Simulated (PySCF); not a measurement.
Ga(F)2(Cl)(OH2) (ClF₂GaH₂O), SMILES O.[F][Ga]([F])[Cl] (of its parts, which are bonded in the computed structure), neutral, multiplicity 1.

The structure is a stationary point at r2SCAN-D4/def2-SVP. The structure was generated by enumeration; whether it is a known compound was not checked.

Two levels are set side by side: PBE/def2-TZVP (PySCF) and ωB97X/def2-TZVP (PySCF). Same geometry, gas phase. Differences are taken from unrounded values.

```json
[
 {"quantity": "orbital gap (eV)", "ωB97X": "12.80", "PBE": "5.70", "PBE minus ωB97X": "-7.09"},
 {"quantity": "highest occupied level (eV)", "ωB97X": "-11.74", "PBE": "-7.76", "PBE minus ωB97X": "3.99"},
 {"quantity": "lowest empty level (eV)", "ωB97X": "1.05", "PBE": "-2.05", "PBE minus ωB97X": "-3.10"},
 {"quantity": "dipole moment (D)", "ωB97X": "4.23", "PBE": "4.13", "PBE minus ωB97X": "-0.10"},
 {"quantity": "mean polarisability (bohr³)", "ωB97X": "40.3", "PBE": "43.6", "PBE minus ωB97X": "3.3"}
]
```

PBE's occupied levels lie high since its potential decays too fast outside the molecule; exact exchange lowers them and widens the gap. PBE's more diffuse valence density responds more strongly to a field. Differences between two approximate levels are no errors against the true value.

Rough cost on one machine, each run with all the roots and properties that it gave: ωB97X against PBE within a factor of 2.
